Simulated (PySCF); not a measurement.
Caution: the restricted solution is unstable towards spin-unrestricted or complex orbitals, so a lower solution exists.

Z-matrix (Å, degrees):
```
Si
H 1 1.4835
H 1 1.4835 2 112.16
Si 1 2.1996 2 123.93 3 -180.00
```
Charge 0, multiplicity 1.

Predict the HOMO, total energy and HOMO–LUMO gap from B3LYP-D3(BJ)/def2-TZVP run with PySCF.


```json
{
 "HOMO": "-5.67 eV",
 "total_energy": "-580.1397 Ha",
 "HOMO–LUMO gap": "2.00 eV"
}
```
